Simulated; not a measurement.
Species: Th II. Configuration: [Rn] 6d1 7s2. All-electron calculation, scalar-relativistic Kohn-Sham, PBE, spin-unpolarised, spherical densities, point nucleus. Program: a radial shooting solver on a logarithmic mesh with Libxc functionals.

Local quantities along the radius. ELF = 1/(1 + alpha^2) is the electron localisation function; alpha = (tau - tau_W)/tau_unif compares the Pauli kinetic energy density with that of the uniform gas; -r V(r) is the screened charge that the Kohn-Sham potential presents (atomic units). tau is taken from the large components.

r (bohr),ELF,alpha,-r V(r)
0.0007645,1.000,0.01906,89.58
0.001053,1.000,0.02152,89.39
0.001438,0.999,0.02512,89.14
0.001981,0.999,0.03093,88.79
0.002706,0.998,0.04034,88.33
0.003727,0.997,0.05761,87.69
0.005091,0.992,0.09058,86.86
0.007011,0.974,0.1646,85.74
0.009578,0.897,0.3389,84.31
0.01319,0.632,0.7634,82.41
0.01802,0.358,1.341,80.04
0.02482,0.411,1.198,77.00
0.0339,0.671,0.7005,73.36
0.04669,0.727,0.6123,68.77
0.06378,0.462,1.079,63.41
0.08784,0.400,1.226,57.09
0.12,0.687,0.6750,50.24
0.1653,0.534,0.9334,42.61
0.2258,0.335,1.410,34.89
0.3109,0.702,0.6512,27.25
0.4247,0.550,0.9052,20.57
0.5849,0.353,1.354,14.99
0.7991,0.656,0.7240,10.74
1.1,0.407,1.207,7.297
1.503,0.489,1.022,5.019
2.07,0.556,0.8930,3.448
2.828,0.269,1.651,2.456
3.895,0.479,1.042,1.968
5.321,0.614,0.7923,1.589
7.328,0.194,2.040,1.387
10.01,0.003,17.65,1.136

On this mesh the ELF has minima near r = 0.021, 0.075, 0.19, 0.50, 1.3, 2.8 bohr, which separate the shells, and maxima near 0.040 (0.74), 0.14 (0.69), 0.31 (0.70), 0.80 (0.66), 1.8 (0.61), 5.3 (0.61).

Time and hardware: the calculation behind this needed 0.25 s of wall time on one thread of Arm Neoverse N1. The host was shared, so the time is rough.
